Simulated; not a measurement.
## Nudged elastic band run: C$_{3}$H$_{9}$BOSi

input.yaml

```yaml
crystal:
  periodic: [false, false, false]
  atoms:
    - { symbol: B, position_ang: [-1.670516, 1.368676, 0.253131] }
    - { symbol: C, position_ang: [-0.615648, 0.948943, 1.334997] }
    - { symbol: Si, position_ang: [0.231794, -0.689645, 0.90424] }
    - { symbol: C, position_ang: [0.742291, -0.696498, -0.918977] }
    - { symbol: C, position_ang: [1.995617, -0.704739, -1.348254] }
    - { symbol: O, position_ang: [-0.275297, -0.550086, -1.826339] }
    - { symbol: H, position_ang: [-1.486853, 2.294008, -0.486827] }
    - { symbol: H, position_ang: [-2.698675, 0.750002, 0.149254] }
    - { symbol: H, position_ang: [0.158049, 1.704295, 1.490078] }
    - { symbol: H, position_ang: [-1.117782, 0.75437, 2.29068] }
    - { symbol: H, position_ang: [1.421533, -0.926414, 1.750803] }
    - { symbol: H, position_ang: [-0.743766, -1.794558, 1.102888] }
    - { symbol: H, position_ang: [2.225652, -0.645899, -2.405805] }
    - { symbol: H, position_ang: [2.820412, -0.757567, -0.650854] }
    - { symbol: H, position_ang: [-1.008612, -1.105688, -1.609415] }
basis:
  gaussian: { orbitals: def2-SVP }
hamiltonian:
  xc: hf
neb:
  order_check: false
  images: 9
  f_tol: 0.03
  max_iterations: 60
  final_atoms:
    - { symbol: B, position_ang: [-1.32555001, 1.3376681, -0.03396037] }
    - { symbol: C, position_ang: [-0.77095185, 0.91643739, 1.45745207] }
    - { symbol: Si, position_ang: [0.15857454, -0.66739115, 1.19932445] }
    - { symbol: C, position_ang: [0.45307031, -0.35427663, -0.70505558] }
    - { symbol: C, position_ang: [1.35579282, -1.07210728, -1.65459933] }
    - { symbol: O, position_ang: [-0.22908127, 0.56710547, -1.10666388] }
    - { symbol: H, position_ang: [-1.22153171, 2.50238786, -0.33961229] }
    - { symbol: H, position_ang: [-2.37395869, 0.81519069, -0.35309369] }
    - { symbol: H, position_ang: [-0.09722865, 1.67447497, 1.86761674] }
    - { symbol: H, position_ang: [-1.60297657, 0.80178458, 2.15601009] }
    - { symbol: H, position_ang: [1.47223131, -0.86118734, 1.8588488] }
    - { symbol: H, position_ang: [-0.60761557, -1.93248926, 1.30197054] }
    - { symbol: H, position_ang: [1.24193998, -0.68754032, -2.66641237] }
    - { symbol: H, position_ang: [2.38935271, -0.94955676, -1.32274994] }
    - { symbol: H, position_ang: [1.13613167, -2.14130034, -1.62947524] }
  initial_path:
    images:
      - { positions_ang: [[-1.670516, 1.368676, 0.253131], [-0.615648, 0.948943, 1.334997], [0.231794, -0.689645, 0.90424], [0.742291, -0.696498, -0.918977], [1.995617, -0.704739, -1.348254], [-0.275297, -0.550086, -1.826339], [-1.486853, 2.294008, -0.486827], [-2.698675, 0.750002, 0.149254], [0.158049, 1.704295, 1.490078], [-1.117782, 0.75437, 2.29068], [1.421533, -0.926414, 1.750803], [-0.743766, -1.794558, 1.102888], [2.225652, -0.645899, -2.405805], [2.820412, -0.757567, -0.650854], [-1.008612, -1.105688, -1.609415]] }
      - { positions_ang: [[-1.65541895, 1.39872375, 0.27764499], [-0.58136755, 0.95593775, 1.31425951], [0.17050453, -0.70560589, 0.86794021], [0.71721172, -0.71835338, -0.93979885], [1.95530306, -0.66029472, -1.34572508], [-0.2873906, -0.67085322, -1.86877073], [-1.58727739, 2.36941102, -0.27726924], [-2.58516962, 0.78656038, 0.02446879], [0.21922427, 1.6902275, 1.41707913], [-1.03841252, 0.8044886, 2.29817428], [1.33858619, -1.00001336, 1.72758754], [-0.83953109, -1.75647859, 1.06150343], [2.19696733, -0.60861338, -2.39665457], [2.74984208, -0.6402015, -0.62603841], [-0.79487244, -1.29573495, -1.50480101]] }
      - { positions_ang: [[-1.6403219, 1.4287715, 0.30215897], [-0.54708711, 0.96293251, 1.29352203], [0.10921506, -0.72156678, 0.83164042], [0.69213244, -0.74020877, -0.96062069], [1.91498911, -0.61585045, -1.34319617], [-0.29948421, -0.79162045, -1.91120245], [-1.68770179, 2.44481405, -0.06771147], [-2.47166424, 0.82311875, -0.10031641], [0.28039954, 1.67615999, 1.34408027], [-0.95904304, 0.85460719, 2.30566855], [1.25563938, -1.07361272, 1.70437208], [-0.93529618, -1.71839917, 1.02011885], [2.16828265, -0.57132776, -2.38750414], [2.67927215, -0.522836, -0.60122281], [-0.58113288, -1.4857819, -1.40018703]] }
      - { positions_ang: [[-1.62522485, 1.45881926, 0.32667296], [-0.51280666, 0.96992726, 1.27278454], [0.04792559, -0.73752767, 0.79534062], [0.66705317, -0.76206415, -0.98144254], [1.87467517, -0.57140617, -1.34066725], [-0.31157781, -0.91238767, -1.95363418], [-1.78812618, 2.52021707, 0.14184629], [-2.35815887, 0.85967713, -0.22510162], [0.34157481, 1.66209249, 1.2710814], [-0.87967355, 0.90472579, 2.31316283], [1.17269258, -1.14721208, 1.68115663], [-1.03106127, -1.68031976, 0.97873428], [2.13959798, -0.53404214, -2.37835372], [2.60870223, -0.40547051, -0.57640722], [-0.36739332, -1.67582885, -1.29557304]] }
      - { positions_ang: [[-1.6101278, 1.48886701, 0.35118695], [-0.47852622, 0.97692201, 1.25204706], [-0.01336389, -0.75348855, 0.75904083], [0.64197389, -0.78391954, -1.00226438], [1.83436122, -0.5269619, -1.33813833], [-0.32367141, -1.03315489, -1.9960659], [-1.88855058, 2.5956201, 0.35140406], [-2.24465349, 0.89623551, -0.34988682], [0.40275008, 1.64802499, 1.19808254], [-0.80030407, 0.95484439, 2.32065711], [1.08974577, -1.22081144, 1.65794117], [-1.12682636, -1.64224034, 0.9373497], [2.11091331, -0.49675652, -2.36920329], [2.53813231, -0.28810501, -0.55159163], [-0.15365376, -1.8658758, -1.19095905]] }
      - { positions_ang: [[-1.59503075, 1.51891476, 0.37570093], [-0.44424577, 0.98391676, 1.23130957], [-0.07465336, -0.76944944, 0.72274104], [0.61689461, -0.80577492, -1.02308623], [1.79404728, -0.48251762, -1.33560942], [-0.33576502, -1.15392212, -2.03849763], [-1.98897497, 2.67102312, 0.56096182], [-2.13114811, 0.93279388, -0.47467203], [0.46392535, 1.63395748, 1.12508367], [-0.72093459, 1.00496299, 2.32815139], [1.00679896, -1.2944108, 1.63472571], [-1.22259145, -1.60416093, 0.89596513], [2.08222863, -0.4594709, -2.36005286], [2.46756239, -0.17073951, -0.52677603], [0.0600858, -2.05592275, -1.08634507]] }
      - { positions_ang: [[-1.54113461, 1.48266543, 0.29376867], [-0.50958699, 0.97042089, 1.27653807], [-0.02800778, -0.74903778, 0.81805772], [0.58412975, -0.71547526, -0.9594801], [1.70639639, -0.60043556, -1.3994074], [-0.31442827, -0.8097166, -1.85213088], [-1.83548632, 2.63729607, 0.380847], [-2.17971023, 0.90927324, -0.45035636], [0.35169455, 1.64206098, 1.27359028], [-0.89734298, 0.96432731, 2.29372313], [1.09988543, -1.2077661, 1.67955033], [-1.09959627, -1.6698266, 0.97716621], [1.9141709, -0.50508479, -2.42132476], [2.45192045, -0.32650296, -0.68597081], [0.27529497, -2.07299827, -1.1949711]] }
      - { positions_ang: [[-1.48723846, 1.4464161, 0.21183641], [-0.5749282, 0.95692501, 1.32176657], [0.0186378, -0.72862612, 0.9133744], [0.55136489, -0.6251756, -0.89587397], [1.61874549, -0.71835349, -1.46320538], [-0.29309152, -0.46551108, -1.66576413], [-1.68199767, 2.60356902, 0.20073218], [-2.22827234, 0.88575261, -0.42604069], [0.23946375, 1.65016448, 1.4220969], [-1.07375138, 0.92369162, 2.25929487], [1.1929719, -1.12112141, 1.72437495], [-0.9766011, -1.73549226, 1.05836729], [1.74611317, -0.55069867, -2.48259666], [2.43627852, -0.48226641, -0.84516559], [0.49050415, -2.09007379, -1.30359714]] }
      - { positions_ang: [[-1.43334231, 1.41016676, 0.12990415], [-0.64026942, 0.94342914, 1.36699507], [0.06528338, -0.70821447, 1.00869108], [0.51860003, -0.53487594, -0.83226784], [1.5310946, -0.83627142, -1.52700336], [-0.27175477, -0.12130556, -1.47939738], [-1.52850902, 2.56984197, 0.02061735], [-2.27683446, 0.86223197, -0.40172503], [0.12723295, 1.65826798, 1.57060351], [-1.25015978, 0.88305594, 2.22486661], [1.28605837, -1.03447672, 1.76919956], [-0.85360592, -1.80115793, 1.13956837], [1.57805544, -0.59631255, -2.54386857], [2.42063658, -0.63802986, -1.00436038], [0.70571332, -2.1071493, -1.41222317]] }
      - { positions_ang: [[-1.37944616, 1.37391743, 0.04797189], [-0.70561063, 0.92993326, 1.41222357], [0.11192896, -0.68780281, 1.10400777], [0.48583517, -0.44457628, -0.76866171], [1.44344371, -0.95418935, -1.59080134], [-0.25041802, 0.22289996, -1.29303063], [-1.37502036, 2.53611492, -0.15949747], [-2.32539657, 0.83871133, -0.37740936], [0.01500215, 1.66637148, 1.71911013], [-1.42656817, 0.84242026, 2.19043835], [1.37914484, -0.94783203, 1.81402418], [-0.73061075, -1.86682359, 1.22076945], [1.40999771, -0.64192644, -2.60514047], [2.40499465, -0.79379331, -1.16355516], [0.92092249, -2.12422482, -1.5208492]] }
      - { positions_ang: [[-1.32555001, 1.3376681, -0.03396037], [-0.77095185, 0.91643739, 1.45745207], [0.15857454, -0.66739115, 1.19932445], [0.45307031, -0.35427663, -0.70505558], [1.35579282, -1.07210728, -1.65459933], [-0.22908127, 0.56710547, -1.10666388], [-1.22153171, 2.50238786, -0.33961229], [-2.37395869, 0.81519069, -0.35309369], [-0.09722865, 1.67447497, 1.86761674], [-1.60297657, 0.80178458, 2.15601009], [1.47223131, -0.86118734, 1.8588488], [-0.60761557, -1.93248926, 1.30197054], [1.24193998, -0.68754032, -2.66641237], [2.38935271, -0.94955676, -1.32274994], [1.13613167, -2.14130034, -1.62947524]] }
```

Launched with:

```bash
$ dft run input.yaml --threads 2 --pin off --max-ram 3072MiB --backend cpu --events-out ev --progress --plain --runs-dir out
```

Output, in part (warnings, iteration lines):

```
NEB end point (image 0): max|allowed force component| = 1.219e-2 eV/Å (the criterion of neb.relax_end_points is 1.000e-2)
NEB end point (image 10): max|allowed force component| = 9.577e-3 eV/Å (the criterion of neb.relax_end_points is 1.000e-2)
NEB iter   1: max|band force component| = 1.607e1 eV/Å  barrier→ = 8.0759 eV  barrier← = 8.7842 eV  Δτ_max = 0.2000 Å  (468 SCF iters)
NEB iter   2: max|band force component| = 4.719e0 eV/Å  barrier→ = 4.3570 eV  barrier← = 5.0653 eV  Δτ_max = 0.2000 Å  (313 SCF iters)
NEB iter   3: max|band force component| = 1.070e1 eV/Å  barrier→ = 3.3492 eV  barrier← = 4.0576 eV  Δτ_max = 0.1010 Å  (324 SCF iters)
NEB iter   4: max|band force component| = 2.121e0 eV/Å  barrier→ = 2.9640 eV  barrier← = 3.6723 eV  Δτ_max = 0.2000 Å  (314 SCF iters)
NEB iter   5: max|band force component| = 2.979e0 eV/Å  barrier→ = 2.6611 eV  barrier← = 3.3695 eV  Δτ_max = 0.1010 Å  (317 SCF iters)
NEB iter   6: max|band force component| = 1.649e0 eV/Å  barrier→ = 2.7248 eV  barrier← = 3.4332 eV  Δτ_max = 0.2000 Å  (315 SCF iters)
NEB iter   7: max|band force component| = 1.482e0 eV/Å  barrier→ = 2.9496 eV  barrier← = 3.6579 eV  Δτ_max = 0.2000 Å  (316 SCF iters)
NEB iter   8: max|band force component| = 1.504e0 eV/Å  barrier→ = 3.2048 eV  barrier← = 3.9131 eV  Δτ_max = 0.2000 Å  (315 SCF iters)
NEB iter   9: max|band force component| = 1.284e0 eV/Å  barrier→ = 3.6343 eV  barrier← = 4.3427 eV  Δτ_max = 0.1995 Å  (315 SCF iters)
NEB iter  10: max|band force component| = 1.934e0 eV/Å  barrier→ = 3.7194 eV  barrier← = 4.4278 eV  Δτ_max = 0.1003 Å  (323 SCF iters)
NEB iter  11: max|band force component| = 1.659e0 eV/Å  barrier→ = 3.1496 eV  barrier← = 3.8580 eV  Δτ_max = 0.0503 Å  (318 SCF iters)
NEB iter  12: max|band force component| = 1.505e0 eV/Å  barrier→ = 2.9164 eV  barrier← = 3.6248 eV  Δτ_max = 0.1016 Å  (313 SCF iters)
NEB iter  13: max|band force component| = 2.272e0 eV/Å  barrier→ = 1.8278 eV  barrier← = 2.5362 eV  Δτ_max = 0.0501 Å  (320 SCF iters)
NEB iter  14: max|band force component| = 1.413e0 eV/Å  barrier→ = 1.9611 eV  barrier← = 2.6695 eV  Δτ_max = 0.1009 Å  (321 SCF iters)
NEB iter  15: max|band force component| = 7.153e-1 eV/Å  barrier→ = 2.1959 eV  barrier← = 2.9042 eV  Δτ_max = 0.2000 Å  (322 SCF iters)
NEB iter  16: max|band force component| = 1.892e0 eV/Å  barrier→ = 3.0786 eV  barrier← = 3.7869 eV  Δτ_max = 0.1001 Å  (317 SCF iters)
NEB iter  17: max|band force component| = 1.571e0 eV/Å  barrier→ = 3.7068 eV  barrier← = 4.4152 eV  Δτ_max = 0.1002 Å  (324 SCF iters)
NEB iter  18: max|band force component| = 2.227e0 eV/Å  barrier→ = 3.7868 eV  barrier← = 4.4952 eV  Δτ_max = 0.0502 Å  (327 SCF iters)
NEB iter  19: max|band force component| = 2.283e0 eV/Å  barrier→ = 3.5236 eV  barrier← = 4.2320 eV  Δτ_max = 0.0998 Å  (324 SCF iters)
NEB iter  20: max|band force component| = 3.378e0 eV/Å  barrier→ = 2.9561 eV  barrier← = 3.6645 eV  Δτ_max = 0.0502 Å  (322 SCF iters)
NEB iter  21: max|band force component| = 2.181e0 eV/Å  barrier→ = 2.5739 eV  barrier← = 3.2823 eV  Δτ_max = 0.0502 Å  (320 SCF iters)
NEB iter  22: max|band force component| = 1.485e0 eV/Å  barrier→ = 2.3656 eV  barrier← = 3.0739 eV  Δτ_max = 0.1011 Å  (315 SCF iters)
NEB iter  23: max|band force component| = 1.467e0 eV/Å  barrier→ = 1.6304 eV  barrier← = 2.3387 eV  Δτ_max = 0.1000 Å  (325 SCF iters)
NEB iter  24: max|band force component| = 1.341e0 eV/Å  barrier→ = 1.2657 eV  barrier← = 1.9741 eV  Δτ_max = 0.1005 Å  (321 SCF iters)
NEB iter  25: max|band force component| = 1.157e0 eV/Å  barrier→ = 1.5670 eV  barrier← = 2.2754 eV  Δτ_max = 0.1001 Å  (321 SCF iters)
NEB iter  26: max|band force component| = 9.364e-1 eV/Å  barrier→ = 1.9402 eV  barrier← = 2.6485 eV  Δτ_max = 0.2000 Å  (326 SCF iters)
NEB iter  27: max|band force component| = 1.937e0 eV/Å  barrier→ = 2.9745 eV  barrier← = 3.6829 eV  Δτ_max = 0.1009 Å  (322 SCF iters)
NEB iter  28: max|band force component| = 8.275e-1 eV/Å  barrier→ = 3.0385 eV  barrier← = 3.7468 eV  Δτ_max = 0.1982 Å  (322 SCF iters)
NEB iter  29: max|band force component| = 1.386e0 eV/Å  barrier→ = 3.8853 eV  barrier← = 4.5936 eV  Δτ_max = 0.1000 Å  (318 SCF iters)
NEB iter  30: max|band force component| = 1.808e0 eV/Å  barrier→ = 4.1993 eV  barrier← = 4.9076 eV  Δτ_max = 0.0500 Å  (327 SCF iters)
NEB iter  31: max|band force component| = 1.662e0 eV/Å  barrier→ = 3.9994 eV  barrier← = 4.7077 eV  Δτ_max = 0.0499 Å  (329 SCF iters)
NEB iter  32: max|band force component| = 1.790e0 eV/Å  barrier→ = 3.8352 eV  barrier← = 4.5436 eV  Δτ_max = 0.0911 Å  (322 SCF iters)
NEB iter  33: max|band force component| = 2.523e0 eV/Å  barrier→ = 3.4576 eV  barrier← = 4.1659 eV  Δτ_max = 0.0950 Å  (306 SCF iters)
NEB iter  34: max|band force component| = 2.531e0 eV/Å  barrier→ = 3.0869 eV  barrier← = 3.7952 eV  Δτ_max = 0.0963 Å  (311 SCF iters)
NEB iter  35: max|band force component| = 2.136e0 eV/Å  barrier→ = 2.6232 eV  barrier← = 3.3315 eV  Δτ_max = 0.2000 Å  (308 SCF iters)
NEB iter  36: max|band force component| = 2.237e0 eV/Å  barrier→ = 1.2837 eV  barrier← = 1.9921 eV  Δτ_max = 0.0991 Å  (302 SCF iters)
NEB iter  37: max|band force component| = 2.151e0 eV/Å  barrier→ = 0.9554 eV  barrier← = 1.6637 eV  Δτ_max = 0.1001 Å  (320 SCF iters)
NEB iter  38: max|band force component| = 6.311e-1 eV/Å  barrier→ = 0.8434 eV  barrier← = 1.5517 eV  Δτ_max = 0.2000 Å  (328 SCF iters)
NEB iter  39: max|band force component| = 1.077e0 eV/Å  barrier→ = 0.7472 eV  barrier← = 1.4556 eV  Δτ_max = 0.1010 Å  (318 SCF iters)
NEB iter  40: max|band force component| = 8.244e-1 eV/Å  barrier→ = 0.6410 eV  barrier← = 1.3494 eV  Δτ_max = 0.1006 Å  (324 SCF iters)
NEB iter  41: max|band force component| = 2.214e0 eV/Å  barrier→ = 0.6052 eV  barrier← = 1.3135 eV  CI = image 4  Δτ_max = 0.1006 Å  (313 SCF iters)
NEB iter  42: max|band force component| = 3.272e0 eV/Å  barrier→ = 1.0296 eV  barrier← = 1.7379 eV  CI = image 4  Δτ_max = 0.1005 Å  (309 SCF iters)
NEB iter  43: max|band force component| = 3.626e0 eV/Å  barrier→ = 1.1505 eV  barrier← = 1.8589 eV  CI = image 4  Δτ_max = 0.1988 Å  (327 SCF iters)
NEB iter  44: max|band force component| = 3.770e0 eV/Å  barrier→ = 1.2998 eV  barrier← = 2.0082 eV  CI = image 4  Δτ_max = 0.1989 Å  (314 SCF iters)
NEB iter  45: max|band force component| = 3.713e0 eV/Å  barrier→ = 1.5082 eV  barrier← = 2.2166 eV  CI = image 4  Δτ_max = 0.1987 Å  (324 SCF iters)
NEB iter  46: max|band force component| = 3.392e0 eV/Å  barrier→ = 1.9331 eV  barrier← = 2.6414 eV  CI = image 4  Δτ_max = 0.1983 Å  (321 SCF iters)
NEB iter  47: max|band force component| = 2.390e0 eV/Å  barrier→ = 2.6502 eV  barrier← = 3.3586 eV  CI = image 4  Δτ_max = 0.2000 Å  (312 SCF iters)
NEB iter  48: max|band force component| = 1.795e0 eV/Å  barrier→ = 3.1407 eV  barrier← = 3.8490 eV  CI = image 4  Δτ_max = 0.1434 Å  (322 SCF iters)
NEB iter  49: max|band force component| = 1.197e0 eV/Å  barrier→ = 3.1767 eV  barrier← = 3.8850 eV  CI = image 4  Δτ_max = 0.1055 Å  (324 SCF iters)
NEB iter  50: max|band force component| = 1.146e0 eV/Å  barrier→ = 3.1729 eV  barrier← = 3.8813 eV  CI = image 4  Δτ_max = 0.0575 Å  (327 SCF iters)
NEB iter  51: max|band force component| = 6.172e-1 eV/Å  barrier→ = 3.1466 eV  barrier← = 3.8549 eV  CI = image 4  Δτ_max = 0.1357 Å  (285 SCF iters)
NEB iter  52: max|band force component| = 2.410e-1 eV/Å  barrier→ = 3.1295 eV  barrier← = 3.8379 eV  CI = image 4  Δτ_max = 0.0898 Å  (323 SCF iters)
NEB iter  53: max|band force component| = 3.447e-1 eV/Å  barrier→ = 3.1209 eV  barrier← = 3.8293 eV  CI = image 4  Δτ_max = 0.0455 Å  (309 SCF iters)
NEB iter  54: max|band force component| = 1.754e-1 eV/Å  barrier→ = 3.1177 eV  barrier← = 3.8260 eV  CI = image 4  Δτ_max = 0.0455 Å  (293 SCF iters)
NEB iter  55: max|band force component| = 1.505e-1 eV/Å  barrier→ = 3.1149 eV  barrier← = 3.8233 eV  CI = image 4  Δτ_max = 0.0454 Å  (293 SCF iters)
NEB iter  56: max|band force component| = 1.489e-1 eV/Å  barrier→ = 3.1124 eV  barrier← = 3.8208 eV  CI = image 4  Δτ_max = 0.0454 Å  (292 SCF iters)
NEB iter  57: max|band force component| = 1.396e-1 eV/Å  barrier→ = 3.1101 eV  barrier← = 3.8184 eV  CI = image 4  Δτ_max = 0.0454 Å  (293 SCF iters)
NEB iter  58: max|band force component| = 1.245e-1 eV/Å  barrier→ = 3.1078 eV  barrier← = 3.8162 eV  CI = image 4  Δτ_max = 0.0910 Å  (283 SCF iters)
NEB iter  59: max|band force component| = 9.352e-2 eV/Å  barrier→ = 3.1037 eV  barrier← = 3.8120 eV  CI = image 4  Δτ_max = 0.0909 Å  (302 SCF iters)
NEB iter  60: max|band force component| = 9.972e-2 eV/Å  barrier→ = 3.1011 eV  barrier← = 3.8094 eV  CI = image 4  Δτ_max = 0.0454 Å  (311 SCF iters)
Error: NEB band did not converge after 60 iterations: max|band force component| = 9.97e-2 eV/Å (threshold 3.0e-2); raise `neb.max_iterations` in a new run, which can start from the last band evaluated (`neb.initial_path`, with `crystal.atoms` and `neb.final_atoms` set to its first and last images), …
```

The run ended unconverged. The band didn't meet its force threshold, so its energies are provisional: the largest band force was still 0.10 eV/Å, and over the last iterations the top stayed at 3.11 eV. Inner images lie below an end point, which means an intermediate or an end that isn't the lowest structure nearby. The orbitals stay closed-shell, which can raise the energy where a bond breaks towards radicals; this wasn't checked here.

Final band (atoms are numbered from 1 in the order of the input):

```csv
image,path coordinate (Å),energy (kcal/mol),O6–H15 (Å),B1–O6 (Å),C5–H15 (Å)
0,0.00,0.0,0.95,3.15,3.04
1,1.00,-0.6,0.94,2.87,2.60
2,2.00,-3.6,0.95,3.13,2.46
3,2.99,3.6,0.95,3.43,2.25
4,3.99,71.5,1.23,3.49,1.50
5,5.27,-11.3,2.50,3.10,1.09
6,6.54,-13.2,2.52,2.69,1.09
7,7.81,-15.9,2.53,1.76,1.09
8,9.08,-15.7,2.54,1.71,1.09
9,10.36,-15.9,2.76,1.72,1.09
10,11.63,-16.3,3.08,1.72,1.09
```

Time of the run: 12 min on 2 threads of Intel(R) Xeon(R) 6975P-C (Granite Rapids), with other jobs on the host, peak memory 0.39 GiB.
